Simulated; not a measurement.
Species: Nd2+. Configuration: [Xe] 4f4.

All-electron calculation, scalar-relativistic Kohn-Sham, LDA (Slater exchange, VWN5 correlation), spin-polarised, spherical densities, finite nucleus; open shells are filled with parallel spins first (spin-orbit coupling, left out, can overturn this in heavy ions); Fermi nuclear charge, rms radius 4.9123 fm. Program: a radial shooting solver on a logarithmic mesh with Libxc functionals.

Energy parts (eV):
part                      energy
total                 -261666.52
kinetic                278396.48
electron-nucleus      -634947.36
Hartree                100736.51
exchange-correlation    -5852.16

Orbitals (lengths in bohr, moments of r in powers of bohr; r(max) is where P^2 peaks; r(90%) holds 90 % of the orbital's charge):
| orbital | occ. | eigenvalue (eV) | r(90%) | r(max) |
|---|---|---|---|---|
| 1s down | 1 | -43367.09 | 0.0427 | 0.01511 |
| 1s up | 1 | -43367.08 | 0.0427 | 0.01511 |
| 2s up | 1 | -7026.057 | 0.156 | 0.08558 |
| 2s down | 1 | -7026.026 | 0.156 | 0.08558 |
| 2p up | 3 | -6285.842 | 0.145 | 0.06894 |
| 2p down | 3 | -6285.822 | 0.145 | 0.06894 |
| 3s up | 1 | -1533.971 | 0.391 | 0.2440 |
| 3s down | 1 | -1532.854 | 0.391 | 0.2440 |
| 3p up | 3 | -1300.431 | 0.396 | 0.2389 |
| 3p down | 3 | -1299.325 | 0.396 | 0.2389 |
| 3d up | 5 | -975.3218 | 0.378 | 0.1960 |
| 3d down | 5 | -974.4515 | 0.377 | 0.1959 |
| 4s up | 1 | -315.8333 | 0.874 | 0.5653 |
| 4s down | 1 | -312.9801 | 0.874 | 0.5651 |
| 4p up | 3 | -239.3021 | 0.937 | 0.5901 |
| 4p down | 3 | -236.4416 | 0.937 | 0.5898 |
| 4d up | 5 | -130.4464 | 1.07 | 0.6188 |
| 4d down | 5 | -127.5978 | 1.07 | 0.6184 |
| 5s up | 1 | -54.3193 | 2.11 | 1.315 |
| 5s down | 1 | -52.5543 | 2.13 | 1.323 |
| 5p up | 3 | -35.6853 | 2.49 | 1.490 |
| 5p down | 3 | -34.3079 | 2.53 | 1.504 |
| 4f up | 4 | -15.7262 | 1.87 | 0.6630 |
| 4f down | 0 | -13.2947 | 2.01 | 0.6652 |

The highest occupied level is 4f up at -15.726 eV. Summed over all electrons, <r^2> = 41.91 bohr^2, which gives a Langevin (diamagnetic) susceptibility term of -33.2 x 10^-6 cm^3/mol. For comparison, the ionisation energy in NIST's Atomic Spectra Database is 22.09 eV (semi-empirical). In exact Kohn-Sham theory the highest level is minus the ionisation energy, but local and semilocal functionals leave it too shallow, through self-interaction and a potential that decays too fast; potentials with the right tail come closer. The spin density at the nucleus is -0.414 e/bohr^3 (1s 0.008, 2s -0.417, 3s -5.434, 4s -0.475, 5s 5.903).

Run time: the run behind this took 0.25 s of wall time on one thread (processor not recorded).
